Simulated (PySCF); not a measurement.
**The second ionisation energy along the halogens**

All values are computed (PySCF 2.14, energy differences of UHF-based or UKS calculations, no spin-orbit coupling). Values in eV. The last column holds reference values (NIST; (s) semi-empirical, (t) theoretical, else measured). Unmarked ones compare directly (S terms, centres of terms, or small fine structure); those marked * lie between the lowest fine-structure levels and include a spin-orbit shift.

```csv
element,configurations,PBE0,r2SCAN,ROHF,MP2 (valence),SCS-MP2 (valence),CCSD(T) (valence),reference
"F (x2c-QZVPPall, spin-free X2C)",[He] 2s2 2p4 → [He] 2s2 2p3,35.246,35.112,33.337,34.731,34.862,34.796,34.950
"Cl (x2c-QZVPPall, spin-free X2C)",[Ne] 3s2 3p4 → [Ne] 3s2 3p3,23.823,23.797,22.419,23.471,23.579,23.629,23.771
"Br (x2c-QZVPPall, spin-free X2C)",[Ar] 3d10 4s2 4p4 → [Ar] 3d10 4s2 4p3,21.384,21.455,20.124,21.049,21.141,21.207,21.409
"I (x2c-QZVPPall, spin-free X2C)",[Kr] 4d10 5s2 5p4 → [Kr] 4d10 5s2 5p3,18.750,18.758,17.583,18.408,18.493,18.582,18.750
"At (x2c-QZVPPall, spin-free X2C)",[Xe] 4f14 5d10 6s2 6p4 → [Xe] 4f14 5d10 6s2 6p3,17.739,17.679,n/a,17.377,17.457,n/a,17.88 ± 0.02 (s) *
```

```
           method  elements  mean error (eV)  mean absolute error (eV)  largest error (eV)
             PBE0         4            0.081                     0.093               0.296
           r2SCAN         4            0.061                     0.061               0.162
             ROHF         4           -1.354                     1.354              -1.613
    MP2 (valence)         4           -0.305                     0.305              -0.360
SCS-MP2 (valence)         4           -0.201                     0.201              -0.268
CCSD(T) (valence)         4           -0.166                     0.166              -0.202
```

For At a determinant mixes LS terms or the coupling is close to jj, so these rows are model values.

Errors include the incompleteness of the basis and the frozen core.

"Valence" correlates the outer s and p shells and, in groups 3 to 12 and the f block, the outer d or f shell, open or full, or the next shell where the ion has no valence electron left; the wider scheme adds the next inner shell.
